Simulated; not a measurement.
All-electron atom: Ce23+ in [Ar] 3d10 4s2 4p5. Method: Dirac Kohn-Sham, BLYP, spin-unpolarised, spherical densities, point nucleus; open shells fill j = l - 1/2 first; computed with a radial shooting solver on a logarithmic mesh with Libxc functionals.

Unscreened Slater integrals over Kohn-Sham orbitals (cm^-1). Large and small components are both included. Empty in this configuration: 4d3/2.

F0(4p3/2,4p3/2): 323450
F2(4p3/2,4p3/2): 169770
F0(4p3/2,4p1/2): 328380
G2(4p3/2,4p1/2): 171130
F0(4p3/2,4s1/2): 329640
G1(4p3/2,4s1/2): 223630
F0(4p3/2,3d5/2): 412000
F2(4p3/2,3d5/2): 113750
G1(4p3/2,3d5/2): 37033
G3(4p3/2,3d5/2): 37051
F0(4p3/2,4d3/2): 322010
F2(4p3/2,4d3/2): 166170
G1(4p3/2,4d3/2): 207260
G3(4p3/2,4d3/2): 132580
F0(4p1/2,4p1/2): 333660
F0(4p1/2,4s1/2): 334950
G1(4p1/2,4s1/2): 227260
F0(4p1/2,3d5/2): 422810
G3(4p1/2,3d5/2): 38847
F0(4p1/2,4d3/2): 326970
G1(4p1/2,4d3/2): 212800
F0(4s1/2,4s1/2): 336410
F0(4s1/2,3d5/2): 423770
G2(4s1/2,3d5/2): 38677
F0(4s1/2,4d3/2): 328230
G2(4s1/2,4d3/2): 164830
F0(3d5/2,3d5/2): 793530
F2(3d5/2,3d5/2): 402070
F4(3d5/2,3d5/2): 258090
F0(3d5/2,4d3/2): 414250
F2(3d5/2,4d3/2): 116480
G2(3d5/2,4d3/2): 46377
G4(3d5/2,4d3/2): 36368
F0(4d3/2,4d3/2): 321300
F2(4d3/2,4d3/2): 164590

Timing: the run behind this took 0.15 s on one thread of Arm Neoverse N1. The host was shared with other jobs, which can slow a run.
